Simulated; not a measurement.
`O=C=[N][GeH3]` + `N[SiH](F)Cl` → `F[SiH](Cl)[NH][GeH3]` + `N=C=O`  (ligand exchange at a Ge–N bond)

Gas-phase electronic energies from the program, PBE0-D4/def2-TZVP geometries. CBS: MP2 limit from def2 TZ/QZ plus the TZ coupled-cluster correction, frozen cores. This one scheme is used for every species. DFT in def2-TZVPP. For Ge outer-core shells are correlated without core-valence functions, which leaves a few kJ/mol of doubt a bond. Scalar relativity is left out up to krypton. Each species was taken in one conformer, which may not be the lowest.

`O=C=[N][GeH3]`:

```xyz
7

O    -0.395    0.738    2.840
C    -0.409    0.274    1.769
N    -0.477   -0.252    0.695
Ge    0.199   -0.195   -1.008
H    -0.508   -1.316   -1.771
H     1.712   -0.433   -0.925
H    -0.122    1.183   -1.599
```

`N[SiH](F)Cl`:

Cartesian coordinates in Å:
```
N 0.201 1.019 -0.265
Si -0.089 -0.551 0.273
F 1.006 -1.617 -0.177
Cl -1.848 -1.180 -0.545
H -0.041 1.322 -1.194
H 0.898 1.606 0.164
H -0.127 -0.599 1.743
```

`F[SiH](Cl)[NH][GeH3]`:

Z-matrix (Å, degrees):
```
Si
Cl 1 2.043
N 1 1.686 2 109.5
F 1 1.593 2 105.5 3 122.4
H 1 1.472 2 111.0 3 -122.6
Ge 3 1.849 1 127.2 2 -154.6
H 3 1.010 1 117.2 2 33.1
H 6 1.533 3 105.9 1 9.2
H 6 1.537 3 110.0 1 -110.7
H 6 1.536 3 108.8 1 128.9
```

`N=C=O`:

```xyz
4

N    -0.668    0.359   -0.108
C     0.377   -0.087    0.303
O     1.355   -0.444    0.817
H    -1.064    0.173   -1.012
```

```json
{"level": "PBE-D4", "ΔE (eV)": "0.27"}
{"level": "B2PLYP", "ΔE (eV)": "0.35"}
```

Question: What does CCSD(T)/CBS give? (Best estimate.)

Answer: The calculation gave: +0.31 eV. The listed levels differ from it by -0.04, 0.04 eV.

Largest T1 diagnostic among the species: 0.018.

From PBE to PBE0 (25 % exact exchange), in def2-TZVPP and without D4, ΔE moves by +0.04 eV. The D4 term adds −0.05 eV with B3LYP and −0.03 eV with PBE0; it sums over pairs of atoms, weighted by their polarisabilities, and B3LYP, whose exchange is more repulsive, gets the larger term.

B3LYP here is the variant with VWN-RPA as its local correlation; programs differ in this.

CCSD(T)/CBS has its own doubt, a few kJ/mol and more with outer-core shells, so smaller differences from it don't rank the levels.

Wall-clock times of runs on species here (4 to 10 atoms): PBE-D4/def2-TZVPP single point (4 runs), 1.2 to 4.1 s each on 2 to 4 threads; PBE0-D4/def2-TZVPP single point (4 runs), 1.1 to 13 s each on 2 to 4 threads; PBE0-D4/def2-TZVP relaxation (4 runs), 13 to 86 s each on 2 to 4 threads; CCSD(T)/def2-TZVPP single point (4 runs), 3.2 s to 6.2 min each on 2 to 4 threads, plus one NVIDIA H100 GPU for one of the runs; PBE0-D4/def2-TZVP vibrational analysis (3 runs), 16 s to 2.3 min each on 2 threads. They ran on AMD EPYC 7R13 or Arm Neoverse V1 (where recorded). Some hosts and some GPUs were shared, so the times are rough. The program was a development build.
